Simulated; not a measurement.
`CC[N](C)[AlH2]` → `C[CH]([AlH2])CN`  (isomerisation)

Isolated molecules relaxed with PBE0-D4/def2-TZVP; ΔE leaves out vibrations. CCSD(T)/CBS is the MP2 limit (def2-TZVPP, def2-QZVPP) plus CCSD(T) − MP2 in def2-TZVPP, frozen cores. Functionals use def2-TZVPP. One conformer a species, not always the lowest.

`CC[N](C)[AlH2]`:

```xyz
15

C     1.847    0.268    0.553
C     0.502   -0.377    0.806
N    -0.507   -0.055   -0.178
C    -1.762   -0.706    0.132
Al   -0.380    0.976   -1.621
H     2.552   -0.021    1.335
H     1.776    1.358    0.551
H     2.266   -0.040   -0.408
H     0.143   -0.081    1.804
H     0.629   -1.470    0.851
H    -2.521   -0.460   -0.613
H    -1.653   -1.799    0.155
H    -2.142   -0.396    1.116
H    -1.713    1.092   -2.471
H     0.963    1.712   -2.014
```

`C[CH]([AlH2])CN`:

Z-matrix (Å, degrees):
```
C
C 1 1.530
H 1 1.096 2 111.2
H 1 1.093 2 112.0 3 119.7
H 1 1.095 2 112.3 3 -120.4
Al 2 1.966 1 113.4 3 -72.5
C 2 1.523 1 112.7 3 57.2
H 2 1.105 1 107.5 3 174.0
H 6 1.593 2 120.5 1 152.7
H 6 1.592 2 119.9 1 -29.7
N 7 1.458 2 111.9 1 63.5
H 7 1.105 2 108.8 1 -62.0
H 7 1.095 2 109.7 1 -177.6
H 11 1.013 7 110.6 2 175.6
H 11 1.012 7 110.5 2 -66.5
```

```
             level  ΔE (kcal/mol)
               PBE           21.3
SCS-MP2/def2-QZVPP           22.4
```

Question: What does CCSD(T)/CBS give? (An estimate is asked.)

Answer: Computed: +21.6 kcal/mol. The listed levels differ from it by -0.3, 0.8 kcal/mol.

Largest T1 diagnostic among the species: 0.012.

CCSD(T)/CBS has its own doubt, a few kJ/mol and more with outer-core shells, so smaller differences from it don't rank the levels.

Wall-clock times of runs on species here (15 atoms): PBE0-D4/def2-TZVPP single point (2 runs), 2.8 to 3.9 s each; MP2/def2-QZVPP single point (2 runs), 25 to 37 s each; PBE0-D4/def2-TZVP relaxation (2 runs), 28 to 48 s each; PBE0-D4/def2-TZVP vibrational analysis, 3 min; CCSD(T)/def2-TZVPP single point (2 runs), 8.3 to 14 min each. They ran on 4 threads of Arm Neoverse V1 (where recorded). Some hosts were shared with other jobs. The program was a development build.
